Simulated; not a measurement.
The numbers below are computed, except where a source is named.
Question: Valence configurations of Po+. Level of theory: Dirac Kohn-Sham, PBE, spin-unpolarised, spherical densities, point nucleus; open shells are shared between the two j in proportion to 2j + 1 (a radial shooting solver on a logarithmic mesh with Libxc functionals). Order these by energy: [Xe] 4f14 5d10 6s1 6p4; [Xe] 4f13 5d10 6s1.5 6p4.5; [Xe] 4f14 5d9.5 6s1 6p4.5; [Xe] 4f14 5d8 6s2 6p5; [Hg] 6p3; [Xe] 4f14 5d10 6s1.5 6p3.5; [Xe] 4f13 5d10 6s2 6p4; [Xe] 4f13.5 5d10 6s2 6p3.5; [Xe] 4f14 5d9 6s2 6p4; [Xe] 4f14 5d9.5 6s2 6p3.5.

Answer: From the lowest, in eV above it: [Hg] 6p3 0.000; [Xe] 4f14 5d10 6s1.5 6p3.5 5.899; [Xe] 4f14 5d10 6s1 6p4 11.865; [Xe] 4f14 5d9.5 6s2 6p3.5 14.644; [Xe] 4f14 5d9.5 6s1 6p4.5 26.925; [Xe] 4f14 5d9 6s2 6p4 30.134; [Xe] 4f14 5d8 6s2 6p5 63.645; [Xe] 4f13.5 5d10 6s2 6p3.5 86.312; [Xe] 4f13 5d10 6s2 6p4 177.53; [Xe] 4f13 5d10 6s1.5 6p4.5 183.92. NIST lists [Hg] 6p3 as the ground configuration; this level of theory agrees among the configurations tried. The energies are those of spherical spin-averaged densities, not of single terms.

Timing: 10 timed runs behind this took 0.17 to 0.18 s of wall time each (median 0.17 s), on one thread (processor not recorded).
